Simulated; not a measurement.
One change: `F[SiH2]C(F)[SiH3]` becomes `BSC(F)[SiH3]`.

PBE0-D4/def2-TZVP geometries, multiplicity 1. Each molecule was computed in one conformer, which needn't be the lowest.

| property | `F[SiH2]C(F)[SiH3]` |
| --- | --- |
| size of the dipole moment (PBE/def2-TZVPP) / D | 0.42 |
| HOMO–LUMO gap (PBE0/def2-TZVPP) / eV | 8.00 |
| size of the dipole moment (ωB97M-V/def2-TZVPP) / D | 0.44 |
| LUMO energy (ωB97M-V/def2-TZVPP) / eV | 1.30 |
| HOMO energy (ωB97M-V/def2-TZVPP) / eV | -10.76 |
| HOMO energy (PBE/def2-TZVPP) / eV | -7.10 |

(1) What does the change do to each property? (An estimate is asked.)

Answers

(1) Computed: 
```json
{"property": "size of the dipole moment (PBE/def2-TZVPP) / D", "`BSC(F)[SiH3]`": "1.39", "shift": "0.97"}
{"property": "HOMO–LUMO gap (PBE0/def2-TZVPP) / eV", "`BSC(F)[SiH3]`": "6.80", "shift": "-1.20"}
{"property": "size of the dipole moment (ωB97M-V/def2-TZVPP) / D", "`BSC(F)[SiH3]`": "1.51", "shift": "1.07"}
{"property": "LUMO energy (ωB97M-V/def2-TZVPP) / eV", "`BSC(F)[SiH3]`": "0.41", "shift": "-0.89"}
{"property": "HOMO energy (ωB97M-V/def2-TZVPP) / eV", "`BSC(F)[SiH3]`": "-10.49", "shift": "0.27"}
{"property": "HOMO energy (PBE/def2-TZVPP) / eV", "`BSC(F)[SiH3]`": "-7.16", "shift": "-0.06"}
```

With PBE0 the HOMO rises by 0.20 eV and the LUMO falls by 1.01 eV, so the gap narrows by about 1.21 eV. PBE moves the HOMO by -0.06 eV and ωB97M-V by 0.27 eV. Dipoles are sizes alone; their direction can turn.

Positive LUMOs are unbound, so they and the gaps depend on the basis.

Wall times of runs on species here (11 atoms): PBE0-D4/def2-TZVPP single point (2 runs), 2.9 to 3.3 s each; B97M-V/def2-TZVPP single point, 11 s; wB97M-V/def2-TZVPP single point (2 runs), 11 to 14 s each; PBE0-D4/def2-TZVP relaxation (2 runs), 26 to 64 s each; PBE0-D4/def2-TZVP vibrational analysis, 2.7 min. They ran on 4 threads of Arm Neoverse V1 or Arm Neoverse V2 (where recorded). Some hosts were shared, so the times are rough. The program was a development build.
